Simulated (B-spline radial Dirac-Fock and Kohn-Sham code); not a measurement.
## Magnetic form factor of the 4d shell of Db⁶²⁺

System: dubnium as Db⁶²⁺, configuration [Kr] 4d7 (predicted ground configuration).

Input of the calculation (task.json; shells as n, l, electrons):

```json
{"items": [{
  "Z": 105,
  "q": 62,
  "cfg": [[1, 0, 2], [2, 0, 2], [2, 1, 6], [3, 0, 2], [3, 1, 6], [3, 2, 10], [4, 0, 2], [4, 1, 6], [4, 2, 7]],
  "A": 268,
  "rrms": 5.9599,
  "do": ["scatter"],
  "s": [0.0, 0.05, 0.1, 0.15, 0.2, 0.25, 0.3, 0.35, 0.4, 0.45, 0.5, 0.6, 0.7, 0.8, 0.9, 1.0, 1.1, 1.2, 1.4, 1.6, 1.8, 2.0, 2.5, 3.0, 3.5, 4.0, 5.0, 6.0],
  "pz": [0, 0.1, 0.2, 0.3, 0.4, 0.5, 0.6, 0.8, 1.0, 1.2, 1.4, 1.6, 1.8, 2.0, 2.5, 3.0, 4.0, 5.0, 7.0, 10.0, 15.0, 20.0, 30.0, 40.0, 60.0, 100.0],
  "hv_scatter": [1000, 2000, 5000, 10000, 30000, 200000, 500000, 1000000]
}]}
```

Launch: `python xray_run.py task.json out`

Model: relativistic Hartree-Fock (Dirac-Fock) wave functions, averaged over the configuration. Program: a B-spline atomic structure program. ⟨j_K⟩ is the integral of the 4d radial density with the spherical Bessel function j_K(4πsr), s = sin θ/λ.

```
s (Å⁻¹)    ⟨j0⟩    ⟨j2⟩    ⟨j4⟩
      0  1.0000  0.0000  0.0000
   0.05  0.9986  0.0006  0.0000
    0.1  0.9943  0.0023  0.0000
   0.15  0.9873  0.0051  0.0000
    0.2  0.9775  0.0090  0.0000
   0.25  0.9650  0.0139  0.0001
    0.3  0.9500  0.0198  0.0001
   0.35  0.9325  0.0267  0.0003
    0.4  0.9126  0.0343  0.0004
   0.45  0.8906  0.0428  0.0007
    0.5  0.8665  0.0520  0.0010
    0.6  0.8128  0.0720  0.0021
    0.7  0.7531  0.0936  0.0037
    0.8  0.6890  0.1159  0.0061
    0.9  0.6220  0.1381  0.0093
      1  0.5537  0.1594  0.0134
    1.1  0.4857  0.1790  0.0185
    1.2  0.4193  0.1964  0.0245
    1.4  0.2963  0.2223  0.0392
    1.6  0.1920  0.2346  0.0564
```

Radial moments of the shell: ⟨r²⟩ = 0.07709, ⟨r⁴⟩ = 0.008681, ⟨r⁶⟩ = 0.001277 in powers of bohr.
